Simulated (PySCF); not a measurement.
Geometries of 2 isomers of C2H9NSi3, from PBE0-D3(BJ)/def2-SVP geometry optimisation, gas phase in PySCF. One conformer each, no zero-point energy, no frequencies.

**Question.** Which isomer lies lower at this level?
A.
```xyz
15
angstrom
C      3.175   -1.106    0.281
C      2.312   -0.260    0.132
Si     0.974    0.984   -0.081
N     -0.590    0.209   -0.182
Si    -1.199   -0.633    1.239
Si    -1.447    0.039   -1.706
H      3.939   -1.852    0.413
H      1.024    1.906    1.089
H      1.214    1.733   -1.346
H     -1.184   -2.117    1.051
H     -2.607   -0.217    1.519
H     -0.321   -0.275    2.392
H     -1.131   -1.249   -2.398
H     -2.916    0.061   -1.426
H     -1.079    1.170   -2.607
```
B.
```xyz
15
angstrom
N      0.207    0.681    2.867
C      0.171    0.499    1.720
C      0.129    0.275    0.297
Si    -0.798    1.724   -0.539
Si     1.918    0.178   -0.374
Si    -0.787   -1.369   -0.052
H     -0.825    1.464   -2.009
H     -2.191    1.790   -0.010
H     -0.075    2.998   -0.262
H      1.841   -0.058   -1.846
H      2.617    1.465   -0.101
H      2.632   -0.952    0.286
H     -0.814   -1.571   -1.531
H     -0.054   -2.490    0.602
H     -2.179   -1.280    0.475
```

**Answer.** A. That is `C([SiH2]N([SiH3])[SiH3])#C`, 4.7 kcal/mol below the other.

```tsv
SMILES	atoms numbered as above	E (Eh)	relative (kcal/mol)	relative (kJ/mol)	dipole (D)
C#C[SiH2]N([SiH3])[SiH3]	[CH:1]#[C:2][SiH2:3][N:4]([SiH3:5])[SiH3:6]	-1003.94717	0.0	0.0	0.51
N#CC([SiH3])([SiH3])[SiH3]	[N:1]#[C:2][C:3]([SiH3:4])([SiH3:5])[SiH3:6]	-1003.93975	4.7	19.5	3.61
```

As drawn, the lower has a C≡C bond, which the higher lacks; the higher has a C≡N group, which the lower lacks.

Of two timed runs behind this (PBE0-D3(BJ)/def2-SVP geometry optimisation; inputs of 15 atoms), the shorter needed 90 s of wall time and the longer 1.8 min, on one thread (processor not recorded).
